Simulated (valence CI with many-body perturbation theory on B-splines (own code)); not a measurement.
# Level structure of Fl¹⁰¹⁺

Computed by valence CI with perturbative core correlation (CI+MBPT): three valence electrons over a frozen Dirac-Fock core [Ne], a basis of 11 s, 11 p, 10 d, 8 f, 5 g, 2 h functions for each j, with the one-electron correlation potential Σ1, the two-electron term Σ2, the three-electron term Σ3, Breit, model QED; selected CI, second order for the rest, scaled by the run's own slope (own B-spline code, finite nucleus).

No measured spectrum was set against this ion. As an estimate, large intervals hold to a few tenths of a per cent, small ones and those within an open d or f shell to about a per cent. The start configuration was taken from a lighter ion of the sequence.

Levels 91 to 135 of 167, with energies above the lowest level, (3s^2 3p1/2) J=1/2. "Leading %" is the weight of the configuration and term that name the level; weights of strongly mixed levels are sums over their largest components and can fall short, so below about 35 % the name and the second component can differ from the true leading terms, or belong to a minority configuration. In the jj column 3d3/2^4 stands for four electrons in 3d with j = 3/2.

| No. | Configuration | Term | J | E (Ry) | Leading % | Second component | Leading jj |
| --- | --- | --- | --- | --- | --- | --- | --- |
| 91 | 3s 3p 4s | 4P° | 1/2 | 724.00 | 84 | 15 % 3s 3p 4s 2P° | 3s 3p1/2 4s (99 %) |
| 92 | 3s 3p 4s | 4P° | 3/2 | 725.90 | 57 | 43 % 3s 3p 4s 2P° | 3s 3p1/2 4s (100 %) |
| 93 | 3s 3p 4s | 2P° | 1/2 | 727.75 | 95 | 4 % 3s 3p 4s 4P° | 3s 3p1/2 4s (100 %) |
| 94 | 3s 3p 4p | 4D | 1/2 | 733.62 | 71 | 20 % 3s 3p 4p 2P | 3s 3p1/2 4p1/2 (100 %) |
| 95 | 3s 3p 4p | 4D | 3/2 | 735.53 | 38 | 36 % 3s 3p 4p 2D | 3s 3p1/2 4p1/2 (100 %) |
| 96 | 3s 3p 4p | 4P | 1/2 | 738.12 | 43 | 32 % 3s 3p 4p 2S | 3s 3p1/2 4p1/2 (100 %) |
| 97 | 3p2 4s | 4P | 1/2 | 752.17 | 44 | 33 % 3p2 4s 2S | 3p1/2^2 4s (99 %) |
| 98 | 3p2 4p | 2P° | 1/2 | 761.26 | 48 | 37 % 3p2 4p 4D° | 3p1/2^2 4p1/2 (99 %) |
| 99 | 3p3 | 2P° | 3/2 | 791.26 | 50 | 28 % 3p3 2D° | 3p3/2^3 (100 %) |
| 100 | 3s2 4p | 2P° | 3/2 | 813.51 | 99 |  | 3s^2 4p3/2 (99 %) |
| 101 | 3p2 3d | 2D | 3/2 | 816.01 | 30 | 27 % 3p2 3d 4P | 3p3/2^2 3d3/2 (100 %) |
| 102 | 3p2 3d | 2F | 5/2 | 816.91 | 29 | 28 % 3p2 3d 4D | 3p3/2^2 3d3/2 (100 %) |
| 103 | 3p2 3d | 2F | 7/2 | 816.92 | 40 | 30 % 3p2 3d 2G | 3p3/2^2 3d3/2 (100 %) |
| 104 | 3p2 3d | 4P | 1/2 | 817.08 | 53 | 22 % 3p2 3d 2P | 3p3/2^2 3d3/2 (100 %) |
| 105 | 3p2 3d | 2D | 3/2 | 819.74 | 71 | 14 % 3p2 3d 4D | 3p3/2^2 3d3/2 (100 %) |
| 106 | 3s2 4d | 2D | 3/2 | 824.21 | 99 |  | 3s^2 4d3/2 (99 %) |
| 107 | 3s 3p 4p | 4P | 3/2 | 833.62 | 34 | 25 % 3s 3p 4p 4D | 3s 3p1/2 4p3/2 (100 %) |
| 108 | 3s 3p 4p | 2D | 5/2 | 835.45 | 43 | 39 % 3s 3p 4p 4D | 3s 3p1/2 4p3/2 (97 %) |
| 109 | 3s 3p 4p | 2D | 3/2 | 836.04 | 44 | 26 % 3s 3p 4p 2P | 3s 3p1/2 4p3/2 (100 %) |
| 110 | 3s 3p 4p | 2P | 1/2 | 836.21 | 45 | 21 % 3s 3p 4p 2S | 3s 3p1/2 4p3/2 (100 %) |
| 111 | 3p 3d2 | 4F° | 3/2 | 842.73 | 29 | 28 % 3p 3d2 4D° | 3p3/2 3d3/2^2 (100 %) |
| 112 | 3s2 4d | 2D | 5/2 | 843.12 | 97 |  | 3s^2 4d5/2 (97 %) |
| 113 | 3p 3d2 | 2G° | 7/2 | 843.49 | 36 | 28 % 3p 3d2 2F° | 3p3/2 3d3/2^2 (100 %) |
| 114 | 3p 3d2 | 4F° | 5/2 | 843.56 | 31 | 20 % 3p 3d2 2D° | 3p3/2 3d3/2^2 (100 %) |
| 115 | 3p 3d2 | 4D° | 1/2 | 843.72 | 69 | 27 % 3p 3d2 2P° | 3p3/2 3d3/2^2 (100 %) |
| 116 | 3s 3p 4d | 4F° | 3/2 | 844.23 | 54 | 16 % 3s 3p 4d 2D° | 3s 3p1/2 4d3/2 (100 %) |
| 117 | 3s 3p 4d | 2F° | 5/2 | 846.08 | 41 | 32 % 3s 3p 4d 4F° | 3s 3p1/2 4d3/2 (94 %) |
| 118 | 3s 3p 4d | 2D° | 3/2 | 846.58 | 29 | 21 % 3s 3p 4d 4F° | 3s 3p1/2 4d3/2 (100 %) |
| 119 | 3s 3p 4d | 4D° | 1/2 | 846.74 | 51 | 43 % 3s 3p 4d 2P° | 3s 3p1/2 4d3/2 (100 %) |
| 120 | 3p 3d2 | 2P° | 3/2 | 847.21 | 41 | 18 % 3p 3d2 4P° | 3p3/2 3d3/2^2 (100 %) |
| 121 | 3s2 4f | 2F° | 5/2 | 849.40 | 94 |  | 3s^2 4f5/2 (94 %) |
| 122 | 3s2 4f | 2F° | 7/2 | 857.20 | 99 |  | 3s^2 4f7/2 (99 %) |
| 123 | 3p2 3d | 2F | 7/2 | 858.08 | 50 | 40 % 3p2 3d 4D | 3p3/2^2 3d5/2 (100 %) |
| 124 | 3p2 3d | 4F | 9/2 | 858.12 | 66 | 34 % 3p2 3d 2G | 3p3/2^2 3d5/2 (100 %) |
| 125 | 3p2 3d | 2P | 1/2 | 859.77 | 65 | 22 % 3p2 3d 2S | 3p3/2^2 3d5/2 (100 %) |
| 126 | 3p2 4p | 2P° | 3/2 | 860.73 | 32 | 17 % 3p2 4p 4D° | 3p1/2^2 4p3/2 (88 %) |
| 127 | 3p2 3d | 2D | 5/2 | 862.10 | 73 | 18 % 3p2 3d 4D | 3p3/2^2 3d5/2 (100 %) |
| 128 | 3s 3p 4d | 4D° | 5/2 | 863.01 | 27 | 23 % 3s 3p 4d 2F° | 3s 3p1/2 4d5/2 (100 %) |
| 129 | 3p2 3d | 2P | 3/2 | 863.07 | 46 | 24 % 3p2 3d 2D | 3p3/2^2 3d5/2 (100 %) |
| 130 | 3p2 3d | 2D | 5/2 | 863.54 | 51 | 24 % 3p2 3d 4P | 3p3/2^2 3d5/2 (100 %) |
| 131 | 3s 3p 4d | 2F° | 7/2 | 865.16 | 43 | 34 % 3s 3p 4d 4F° | 3s 3p1/2 4d5/2 (99 %) |
| 132 | 3s 3p 4d | 2F° | 5/2 | 865.27 | 32 | 30 % 3s 3p 4d 2D° | 3s 3p1/2 4d5/2 (100 %) |
| 133 | 3s 3p 4d | 2P° | 3/2 | 865.96 | 34 | 25 % 3s 3p 4d 2D° | 3s 3p1/2 4d5/2 (88 %) |
| 134 | 3s 3p 4f | 4G | 5/2 | 868.89 | 60 | 14 % 3s 3p 4f 4F | 3s 3p1/2 4f5/2 (100 %) |
| 135 | 3s 3p 4f | 4F | 3/2 | 870.60 | 25 | 17 % 3s 3p 4f 2D | 3s 3p1/2 4f5/2 (54 %) |

Cost: the run behind this took 77 s of wall time on one thread of Arm Neoverse V1. The host was shared with other jobs.
